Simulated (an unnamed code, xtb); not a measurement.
# C4H6N2OSe: 7 structures ranked

7 gas-phase structures of C4H6N2OSe, from a drawn sample of its isomers (lower ones may exist). Each was relaxed with GFN2-xTB; where two conformers were screened, the lower at r2SCAN-D4/def2-SVP//GFN2-xTB is listed:

A. `COCc1nc[se]n1`, a singlet
B. `CCOc1cn[se]n1`, a singlet
C. `CCOc1nc[se]n1`, a singlet
D. `C[Se]c1[nH]ncc1O`, a singlet
E. `COc1n[se]cc1N`, a singlet
F. `CCOc1nnc[se]1`, a singlet
G. `C[C@H](O)c1cn[se]n1`, a singlet

Task: Estimate their order in r2SCAN-D4/def2-SVP//GFN2-xTB energy at these geometries, lowest first.

Result: Calculated order at r2SCAN-D4/def2-SVP//GFN2-xTB: C (0.0), E (3.5), B (7.6), G (8.2), D (9.0), A (14.6), F (15.9) kcal/mol. Less than 1 kcal/mol parts B and G; G and D, so the order within those pairs means little.

Energies above the lowest of each column, in kcal/mol; the last columns are at r2SCAN-D4/def2-SVP geometries and were run for some of them only (a dash: not run or not comparable):

| structure | GFN2-xTB | HF/STO-3G | r2SCAN-D4/def2-SVP//GFN2-xTB | r2SCAN-D4/def2-SVP | CCSD(T)/def2-SVP + ΔMP2/def2-TZVPP |
| --- | --- | --- | --- | --- | --- |
| C | 0.0 | 0.0 | 0.0 | 0.0 | 0.0 |
| E | 10.2 | 12.2 | 3.5 | 4.0 | 4.4 |
| B | 2.6 | 3.2 | 7.6 | 6.8 | 4.6 |
| G | 9.9 | 12.8 | 8.2 | 6.5 | 0.9 |
| D | 19.1 | 13.1 | 9.0 | 8.7 | 11.8 |
| A | 14.5 | 9.6 | 14.6 | 14.2 | – |
| F | 15.1 | 8.8 | 15.9 | – | – |

Every level run on C puts it lowest or level with the lowest. CCSD(T)/def2-SVP + ΔMP2/def2-TZVPP orders those it was run on as C (0.0), G (0.9), E (4.4), B (4.6), D (11.8) kcal/mol. Less than 1 kcal/mol parts C and G; E and B, so the order within those pairs means little. Flexible structures stand in one conformer each, not always the lowest. Frequencies (GFN2-xTB) were run for B, C, D, E, G alone. The ΔMP2 step shifts differences by up to 4.8 kcal/mol, which makes them less sure. ΔMP2 is the change of the MP2 energy from the smaller to the larger basis.

Over these structures GFN2-xTB departs from r2SCAN-D4/def2-SVP//GFN2-xTB by 3.8 kcal/mol on average once a common shift is removed. The r2SCAN-D4/def2-SVP//GFN2-xTB energy: about 2.4 s on a shared host (unnamed code).

Hardware used for the timed runs behind this: 4 threads of Arm Neoverse V2. The machines were shared, and the unnamed code was a development build.
